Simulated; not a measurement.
Start from `C=C(F)OC` and change one atom or group to get `CO/C(F)=[CH]/[AlH2]`.

PBE0-D4/def2-TZVP geometries, multiplicity 1. Each molecule was computed in one conformer, which needn't be the lowest.

```json
{"property": "HOMO energy (PBE0/def2-TZVPP) / eV", "`C=C(F)OC`": "-6.95"}
{"property": "size of the dipole moment (ωB97M-V/def2-TZVPP) / D", "`C=C(F)OC`": "1.45"}
{"property": "size of the dipole moment (PBE/def2-TZVPP) / D", "`C=C(F)OC`": "1.44"}
{"property": "HOMO–LUMO gap (B3LYP/def2-TZVPP) / eV", "`C=C(F)OC`": "7.23"}
{"property": "LUMO energy (B3LYP/def2-TZVPP) / eV", "`C=C(F)OC`": "0.50"}
{"property": "HOMO energy (B3LYP/def2-TZVPP) / eV", "`C=C(F)OC`": "-6.74"}
```

Question: What does the change do to each property? (Best estimate.)

Answer: Computed: 
```json
{"property": "HOMO energy (PBE0/def2-TZVPP) / eV", "`CO/C(F)=[CH]/[AlH2]`": "-6.91", "shift": "0.04"}
{"property": "size of the dipole moment (ωB97M-V/def2-TZVPP) / D", "`CO/C(F)=[CH]/[AlH2]`": "2.89", "shift": "1.44"}
{"property": "size of the dipole moment (PBE/def2-TZVPP) / D", "`CO/C(F)=[CH]/[AlH2]`": "3.16", "shift": "1.72"}
{"property": "HOMO–LUMO gap (B3LYP/def2-TZVPP) / eV", "`CO/C(F)=[CH]/[AlH2]`": "5.21", "shift": "-2.02"}
{"property": "LUMO energy (B3LYP/def2-TZVPP) / eV", "`CO/C(F)=[CH]/[AlH2]`": "-1.48", "shift": "-1.98"}
{"property": "HOMO energy (B3LYP/def2-TZVPP) / eV", "`CO/C(F)=[CH]/[AlH2]`": "-6.69", "shift": "0.05"}
```

Dipoles are sizes alone; their direction can turn.

Positive LUMOs are unbound, so they and the gaps depend on the basis.

B3LYP here is the variant with VWN-RPA as its local correlation; programs differ in this.

Wall-clock times of runs on species here (10 to 12 atoms): PBE0-D4/def2-TZVPP single point (2 runs), 1.9 to 6 s each; B97M-V/def2-TZVPP single point, 4.7 s; wB97M-V/def2-TZVPP single point (2 runs), 6.5 to 23 s each; PBE0-D4/def2-TZVP relaxation (2 runs), 54 to 55 s each; PBE0-D4/def2-TZVP vibrational analysis, 99 s. They ran on 4 threads of Arm Neoverse N1 or Intel Xeon Platinum 8259CL. The hosts were shared with other jobs. The program was a development build.
